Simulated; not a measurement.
Reactions of `C[CH2][GeH]([CH2]C)[N](C)C`.

Program: an electronic-structure code. Geometries: PBE0-D4/def2-TZVP. ΔE: electronic, gas phase. CCSD(T)/CBS is the MP2 limit (def2-TZVPP, def2-QZVPP) plus CCSD(T) − MP2 in def2-TZVPP, frozen cores. This one scheme is used for every species, atoms too. Open shells (•) are unrestricted, without spin–orbit coupling. Spin–orbit coupling would lower the free atoms: a little for C; clearly for Ge. For Ge outer-core shells are correlated without core-valence functions, so the limit isn't a true one: a few kJ/mol of doubt a bond, and 10 to 20 or more in all where bonds break to atoms. Scalar relativity is left out up to krypton. One conformer a species, not always the lowest.

**Question.** Order these by ΔE at CCSD(T)/CBS, lowest first. (Best estimate.)
A. `C[CH2][GeH]([CH2]C)[N](C)C` → `C[CH2][Ge][CH2]C` + `CNC`
B. `C[CH2][GeH]([CH2]C)[N](C)C` → `CCCC` + `C[N](C)[GeH]`
C. `C[CH2][GeH]([CH2]C)[N](C)C` → `CCN(C)C` + `C[CH2][GeH]`
D. `C[CH2][GeH]([CH2]C)[N](C)C` → 6 C• + Ge• + 17 H• + N•

**Answer.** B (+19.1 kcal/mol), A (+41.1 kcal/mol), C (+50.1 kcal/mol), D (+2244.8 kcal/mol).

Largest T1 diagnostic: 0.016, for `C[N](C)[GeH]`.

Wall times of runs on species here: PBE0-D4/def2-TZVP vibrational analysis (6 runs), 28 s to 3.3 min each. They ran on 2 to 4 threads of AMD EPYC 7R13 or AMD EPYC 9R45 (where recorded), plus one NVIDIA H100 GPU for 2 of the runs. Some shared hosts and GPUs; development build.
